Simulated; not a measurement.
Consider the formal loss of a carbene: `C[O][Ta](=[O])([OH])[OH]` → `[CH2]` (triplet) + `[O]=[Ta]([OH])([OH])[OH]`.

Calculated with an electronic-structure code (gas phase, PBE0-D4/def2-TZVP geometries, no zero-point term in ΔE). CBS: MP2 limit from def2 TZ/QZ plus the TZ coupled-cluster correction, frozen cores. This one scheme is used for every species. Functionals use def2-TZVPP. B3LYP here is the variant with VWN-RPA as its local correlation; programs differ in this. Triplets are unrestricted, without spin–orbit coupling. def2 core potentials past Kr. For Ta outer-core shells are correlated without core-valence functions, which leaves a few kJ/mol of doubt a bond. Each species was taken in one conformer, which may not be the lowest.

`C[O][Ta](=[O])([OH])[OH]`:

Z-matrix (Å, degrees):
```
C
Ta 1 3.120
O 1 1.402 2 21.5
H 1 1.093 2 119.3 3 67.7
H 1 1.093 2 118.9 3 -69.0
H 1 1.094 2 89.6 3 179.4
O 2 1.918 1 117.5 3 70.5
O 2 1.724 1 92.9 3 -178.6
O 2 1.913 1 116.0 3 -64.9
H 7 0.957 2 130.5 1 -75.9
H 9 0.957 2 128.9 1 -106.4
```

`[CH2]` (triplet):

Z-matrix (Å, degrees):
```
C
H 1 1.079
H 1 1.079 2 134.9
```

`[O]=[Ta]([OH])([OH])[OH]`:

Cartesian coordinates in Å:
```
O -1.124 -1.827 -0.677
Ta -0.264 -0.429 -0.159
O -0.306 -0.410 1.749
O -1.154 1.091 -0.894
O 1.521 -0.582 -0.818
H 0.027 0.174 2.429
H -1.014 2.036 -0.872
H 2.314 -0.053 -0.758
```

```tsv
level	ΔE (kcal/mol)
BLYP-D4	99.8
r2SCAN-D4	94.7
B97M-V	100.2
revPBE	94.9
B3LYP	97.4
r2SCAN0	92.9
BHLYP	95.0
CCSD(T)/def2-SVP	99.2
```

Question: What does CCSD(T)/CBS give? (Best estimate.)

Answer: The calculation gave: +99.4 kcal/mol. The listed levels differ from it by 0.4, -4.7, 0.8, -4.5, -2.0, -6.5, -4.4, -0.2 kcal/mol.

Largest T1 diagnostic among the species: 0.020.

From BLYP to BHLYP (50 % exact exchange), in def2-TZVPP and without D4, ΔE moves by −2.1 kcal/mol. The D4 term adds +2.1 kcal/mol with B3LYP and +1.1 kcal/mol with PBE0; it sums over pairs of atoms, weighted by their polarisabilities, and B3LYP, whose exchange is more repulsive, gets the larger term.

CCSD(T)/CBS has its own doubt, a few kJ/mol and more with outer-core shells, so smaller differences from it don't rank the levels.

Wall times of runs on species here (3 to 11 atoms): BLYP-D4/def2-TZVPP single point (3 runs), 0.45 to 2.8 s each; PBE0-D4/def2-TZVPP single point (3 runs), 0.5 to 4.3 s each; B97M-V/def2-TZVPP single point (3 runs), 1.1 to 15 s each; CCSD(T)/def2-SVP single point (3 runs), 0.46 to 29 s each; PBE0-D4/def2-TZVP vibrational analysis (3 runs), 1.9 s to 3.6 min each; CCSD(T)/def2-TZVPP single point (3 runs), 1 s to 13 min each. They ran on 2 to 4 threads of AMD EPYC 7R13 or Arm Neoverse V2. The hosts were shared with other jobs. The program was a development build.
